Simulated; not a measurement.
Consider the ligand exchange at the Si–O bond: `O[Si](O)(O)O[SiH2]F` + `CO[SiH](C)O` → `CO[SiH](C)O[Si](O)(O)O` + `O[SiH2]F`.

Gas-phase electronic energies from the program, PBE0-D4/def2-TZVP geometries. CCSD(T)/CBS adds triple-zeta CCSD(T) − MP2 to the extrapolated MP2 energy (def2 sets, frozen cores). Functionals use def2-TZVPP. B3LYP here is the variant with VWN-RPA as its local correlation; programs differ in this. Each species was taken in one conformer, which may not be the lowest.

`O[Si](O)(O)O[SiH2]F`:

Z-matrix (Å, degrees):
```
Si
O 1 1.630
O 1 1.626 2 106.8
O 1 1.626 2 114.8 3 119.9
O 1 1.625 2 108.5 3 -122.9
H 2 0.958 1 117.7 3 165.0
H 3 0.958 1 117.3 2 -35.9
H 4 0.958 1 117.1 2 -72.0
Si 5 1.620 1 145.5 2 166.0
F 9 1.594 5 108.8 1 -94.5
H 9 1.477 5 108.6 1 149.0
H 9 1.478 5 111.3 1 23.6
```

`CO[SiH](C)O`:

Cartesian coordinates in Å:
```
C 1.896 0.465 0.904
O 0.703 -0.262 0.747
Si -0.495 0.176 -0.283
C -1.847 -1.063 -0.081
O -0.010 0.155 -1.857
H 2.420 0.088 1.784
H 2.552 0.344 0.034
H 1.704 1.535 1.051
H -0.899 1.576 0.047
H -1.498 -2.052 -0.387
H -2.167 -1.122 0.962
H -2.710 -0.800 -0.696
H 0.352 0.961 -2.224
```

`CO[SiH](C)O[Si](O)(O)O`:

Z-matrix (Å, degrees):
```
C
O 1 1.408
H 1 1.097 2 111.6
H 1 1.091 2 108.4 3 -119.4
H 1 1.095 2 111.2 3 121.3
Si 2 1.635 1 123.1 3 -50.0
O 6 1.644 2 108.3 1 -61.9
C 6 1.846 2 107.8 1 177.9
H 6 1.488 2 109.2 1 54.8
Si 7 1.616 6 142.6 2 173.4
H 8 1.093 6 109.9 2 175.4
H 8 1.093 6 110.6 2 55.8
H 8 1.092 6 111.0 2 -64.4
O 10 1.629 7 114.5 6 -85.8
O 10 1.634 7 108.9 6 155.8
O 10 1.632 7 105.6 6 32.3
H 14 0.958 10 116.5 7 -87.2
H 15 0.958 10 117.0 7 -38.7
H 16 0.958 10 116.8 7 -167.1
```

`O[SiH2]F`:

```xyz
6

O     0.874    0.452    0.807
Si   -0.157   -0.028   -0.360
F    -1.655    0.393   -0.007
H     0.863    0.001    1.652
H     0.245    0.684   -1.587
H    -0.171   -1.502   -0.505
```

```tsv
level	ΔE (kJ/mol)	difference from CCSD(T)/CBS
PBE-D4	-5.6	-0.5
r2SCAN-D4	-4.9	0.2
PBE0-D4	-5.5	-0.4
B3LYP-D4	-5.8	-0.7
B2PLYP	-3.6	1.5
PBE	-3.1	2.0
PBE0	-3.0	2.1
B3LYP	-2.2	2.9
MP2/def2-TZVPP	-5.6	-0.5
SCS-MP2/def2-TZVPP	-4.9	0.2
CCSD/def2-TZVPP	-4.9	0.2
CCSD(T)/def2-TZVPP	-5.6	-0.5
HF/def2-QZVPP	-1.2	3.9
HF/CBS(def2)	-1.2	3.9
MP2/CBS(def2)	-5.2	-0.1
CCSD/CBS(def2)	-4.5	0.6
CCSD(T)/CBS	-5.1	0
```

Largest T1 diagnostic among the species: 0.012.

In def2-TZVPP, CCSD(T) changes the Hartree–Fock value by −4.0 kJ/mol (the triples alone add −0.7 kJ/mol) and MP2 changes it by −4.0 kJ/mol. The D4 term adds −3.6 kJ/mol with B3LYP and −2.5 kJ/mol with PBE0; it sums over pairs of atoms, weighted by their polarisabilities, and B3LYP, whose exchange is more repulsive, gets the larger term.

CCSD(T)/CBS has its own doubt, a few kJ/mol and more with outer-core shells, so smaller differences from it don't rank the levels.

Wall times of runs on species here (6 to 19 atoms): PBE0-D4/def2-TZVPP single point (4 runs), 1.4 to 20 s each on 2 to 6 threads, plus one NVIDIA H100 GPU for 3 of the runs; PBE-D4/def2-TZVPP single point (4 runs), 1.5 to 15 s each on 2 to 6 threads, plus one NVIDIA H100 GPU for 3 of the runs; r2SCAN-D4/def2-TZVPP single point (4 runs), 2.9 to 18 s each on 2 to 6 threads, plus one NVIDIA H100 GPU for 3 of the runs; MP2/def2-QZVPP single point (4 runs), 6.5 to 16 s each on 2 to 6 threads, plus one NVIDIA H100 GPU for 3 of the runs; PBE0-D4/def2-TZVP vibrational analysis, 38 s on 2 threads; PBE0-D4/def2-TZVP relaxation (4 runs), 12 s to 3.6 min each on 2 to 6 threads, plus one NVIDIA H100 GPU for 3 of the runs. The processor was AMD EPYC 7R13 (where recorded). Some hosts and some GPUs were shared, and the program was a development build.
